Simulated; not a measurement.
Reaction (homolysis of the F–Si bond): `C[Si](N)(N)F` → F• + `C[Si](N)N`•

Isolated molecules relaxed with PBE0-D4/def2-TZVP; ΔE leaves out vibrations. CBS: MP2 limit from def2 TZ/QZ plus the TZ coupled-cluster correction, frozen cores. This one scheme is used for every species, atoms too. Functionals use def2-TZVPP. B3LYP here is the variant with VWN-RPA as its local correlation; programs differ in this. HSE06 is defined as in plane-wave codes. No spin–orbit coupling; open shells (•) take unrestricted orbitals. Spin–orbit coupling would lower the free atoms: a little for F. One conformer a species, not always the lowest.

```json
{"level": "LDA (SPW92)", "ΔE (kcal/mol)": "184.1", "difference from CCSD(T)/CBS": "16.5"}
{"level": "PBE-D4", "ΔE (kcal/mol)": "162.4", "difference from CCSD(T)/CBS": "-5.2"}
{"level": "B97M-V", "ΔE (kcal/mol)": "164.8", "difference from CCSD(T)/CBS": "-2.8"}
{"level": "r2SCAN0-D4", "ΔE (kcal/mol)": "158.5", "difference from CCSD(T)/CBS": "-9.1"}
{"level": "BHLYP-D4", "ΔE (kcal/mol)": "157.7", "difference from CCSD(T)/CBS": "-9.9"}
{"level": "ωB97X-V", "ΔE (kcal/mol)": "165.3", "difference from CCSD(T)/CBS": "-2.3"}
{"level": "BLYP", "ΔE (kcal/mol)": "159.5", "difference from CCSD(T)/CBS": "-8.1"}
{"level": "PBE0", "ΔE (kcal/mol)": "159.1", "difference from CCSD(T)/CBS": "-8.5"}
{"level": "B3LYP", "ΔE (kcal/mol)": "160.3", "difference from CCSD(T)/CBS": "-7.3"}
{"level": "HSE06", "ΔE (kcal/mol)": "159.2", "difference from CCSD(T)/CBS": "-8.4"}
{"level": "LC-ωPBE", "ΔE (kcal/mol)": "163.5", "difference from CCSD(T)/CBS": "-4.1"}
{"level": "SCS-MP2/def2-TZVPP", "ΔE (kcal/mol)": "167.2", "difference from CCSD(T)/CBS": "-0.4"}
{"level": "CCSD/def2-TZVPP", "ΔE (kcal/mol)": "161.3", "difference from CCSD(T)/CBS": "-6.3"}
{"level": "CCSD(T)/def2-TZVPP", "ΔE (kcal/mol)": "163.2", "difference from CCSD(T)/CBS": "-4.4"}
{"level": "HF/def2-QZVPP", "ΔE (kcal/mol)": "128.9", "difference from CCSD(T)/CBS": "-38.7"}
{"level": "MP2/CBS(def2)", "ΔE (kcal/mol)": "175.1", "difference from CCSD(T)/CBS": "7.5"}
{"level": "CCSD(T)/CBS", "ΔE (kcal/mol)": "167.6", "difference from CCSD(T)/CBS": "0"}
```

Largest T1 diagnostic among the species: 0.013.

From PBE to PBE0 (25 % exact exchange), in def2-TZVPP and without D4, ΔE moves by −2.5 kcal/mol: exact exchange takes away binding that semilocal exchange gives to molecules. In def2-TZVPP, CCSD(T) changes the Hartree–Fock value by +34.6 kcal/mol (the triples alone add +1.9 kcal/mol) and MP2 changes it by +42.1 kcal/mol; breaking electron pairs costs correlation energy, which Hartree–Fock lacks. At CCSD(T), def2-SVP lies −13.4 kcal/mol from the extrapolated value and def2-TZVPP −4.4 kcal/mol: correlation converges slowly with the basis, and small sets miss more of it in the bonded molecule than in its fragments.

CCSD(T)/CBS has its own doubt, a few kJ/mol and more with outer-core shells, so smaller differences from it don't rank the levels.

Wall-clock times of runs on species here (11 to 12 atoms): LC-wPBE/def2-TZVPP single point, 1.9 s; PBE0-D4/def2-TZVPP single point (2 runs), 2 to 4.1 s each; r2SCAN0-D4/def2-TZVPP single point (2 runs), 3 to 7 s each; B97M-V/def2-TZVPP single point (2 runs), 4.7 to 11 s each; PBE0-D4/def2-TZVP relaxation (2 runs), 21 to 34 s each; CCSD(T)/def2-TZVPP single point (2 runs), 1.7 to 16 min each. They ran on 4 threads of Arm Neoverse V2 or Intel Xeon Platinum 8488C. The hosts were shared with other jobs. The program was a development build.
